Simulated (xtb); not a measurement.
H3BN, charge -1, singlet, from a rough starting geometry (a state made from the parent by changing its charge); GFN2-xTB in xtb.

xtb was given this input:
```
$ xtb mol.xyz --gfn 2 --chrg -1 --opt vtight --json

# file mol.xyz
5

B     -0.38861261    -0.02417950    -0.02307783
N      0.81950915    -0.56711994     0.02186061
H     -1.37965419    -0.76509369     0.00428145
H     -0.64874590     1.21462014     0.04287960
H      1.58812149     0.18649367     0.01291972
```

Write the output that xtb gives for this input, abridged.


```
   ID    Z sym.   atoms
    1    5 B      1
    2    7 N      2
    3    1 H      3-5

           -------------------------------------------------
          |                Calculation Setup                |
           -------------------------------------------------

           -------------------------------------------------
          |                 G F N 2 - x T B                 |
           -------------------------------------------------

          ...................................................
          :                      SETUP                      :
          :.................................................:
          :  # basis functions                  11          :
          :  # atomic orbitals                  11          :
          :  # shells                            7          :
          :  # electrons                        12          :
          :  max. iterations                   250          :
          :  Hamiltonian                  GFN2-xTB          :
          :  restarted?                      false          :
          :  GBSA solvation                  false          :
          :  PC potential                    false          :
          :  electronic temp.          300.0000000     K    :
          :  accuracy                    1.0000000          :
          :  -> integral cutoff          0.2500000E+02      :
          :  -> integral neglect         0.1000000E-07      :
          :  -> SCF convergence          0.1000000E-05 Eh   :
          :  -> wf. convergence          0.1000000E-03 e    :
          :  Broyden damping             0.4000000          :
          :  net charge                         -1          :
          :  unpaired electrons                  0          :
          ...................................................

 iter      E             dE          RMSdq      gap      omega  full diag
   1     -5.5873115 -0.558731E+01  0.108E+01    8.09       0.0  T
   2     -5.7587014 -0.171390E+00  0.867E+00    4.32       1.0  T
   3     -5.8650003 -0.106299E+00  0.530E+00    5.99       1.0  T
   4     -5.8926358 -0.276355E-01  0.204E+00    5.34       1.0  T
   5     -5.8866253  0.601053E-02  0.127E+00    5.81       1.0  T
   6     -5.8939549 -0.732967E-02  0.304E-01    5.43       1.0  T
   7     -5.8943248 -0.369889E-03  0.449E-02    5.47       1.0  T
   8     -5.8943292 -0.434387E-05  0.223E-02    5.48       2.0  T
   9     -5.8943297 -0.513386E-06  0.301E-03    5.48      14.9  T
[...]
         :: total energy              -5.835560128435 Eh    ::
 * total energy  :    -5.8355601 Eh     change       -0.3616840E-10 Eh
 * total energy  :    -5.8333706 Eh     change        0.2189557E-02 Eh
 * total energy  :    -5.8380033 Eh     change       -0.4632747E-02 Eh
 * total energy  :    -5.8382454 Eh     change       -0.2420958E-03 Eh
 * total energy  :    -5.8383320 Eh     change       -0.8657994E-04 Eh
 * total energy  :    -5.8385008 Eh     change       -0.1687905E-03 Eh
 * total energy  :    -5.8385393 Eh     change       -0.3851341E-04 Eh
 * total energy  :    -5.8385404 Eh     change       -0.1109044E-05 Eh
 * total energy  :    -5.8385408 Eh     change       -0.4131712E-06 Eh
 * total energy  :    -5.8385408 Eh     change       -0.1541102E-07 Eh
   *** GEOMETRY OPTIMIZATION CONVERGED AFTER 10 ITERATIONS ***
         :: total energy              -5.838540835476 Eh    ::
[...]
        10                          0.5687286              15.4759
        11                          0.8001471              21.7731
      -------------------------------------------------------------
                  HL-Gap            0.1920352 Eh            5.2255 eV
             Fermi-level            0.0212300 Eh            0.5777 eV

     #   Z          covCN         q      C6AA      α(0)
     1   5 B        2.636     0.284    17.507     7.063
     2   7 N        1.700    -0.633    38.768     9.204
     3   1 H        0.913    -0.305    23.524     7.587
     4   1 H        0.882    -0.346    32.424     8.914
     5   1 H        0.859     0.000     3.074     2.746

 Mol. C6AA /au·bohr⁶  :        513.903081
 Mol. C8AA /au·bohr⁸  :       9646.942949
 Mol. α(0) /au        :         35.513994

Wiberg/Mayer (AO) data.
largest (>0.10) Wiberg bond orders for each atom

 ---------------------------------------------------------------------------
     #   Z sym  total        # sym  WBO       # sym  WBO       # sym  WBO
 ---------------------------------------------------------------------------
     1   5 B    3.512 --     2 N    1.780     3 H    0.879     4 H    0.846
     2   7 N    2.797 --     1 B    1.780     5 H    0.982
     3   1 H    0.907 --     1 B    0.879
     4   1 H    0.881 --     1 B    0.846
     5   1 H    1.000 --     2 N    0.982
 ---------------------------------------------------------------------------

Topologies differ in total number of bonds
Writing topology from bond orders to xtbtopo.mol

molecular dipole:
                 x           y           z       tot (Debye)
 q only:        0.029       0.285      -0.017
   full:       -0.158       0.734      -0.011       1.907
molecular quadrupole (traceless):
                xx          xy          yy          xz          yz          zz
 q only:       -2.577       1.462      -1.022       0.013      -0.062       3.599
  q+dip:       -1.504       2.344      -1.304       0.024      -0.037       2.808
   full:       -1.898       2.700      -1.921       0.027      -0.063       3.819

optimized geometry written to: xtbopt.xyz

           -------------------------------------------------
          | TOTAL ENERGY               -5.838540835476 Eh   |
          | GRADIENT NORM               0.000031212987 Eh/α |
          | HOMO-LUMO GAP               5.225543048151 eV   |
           -------------------------------------------------

normal termination of xtb
```
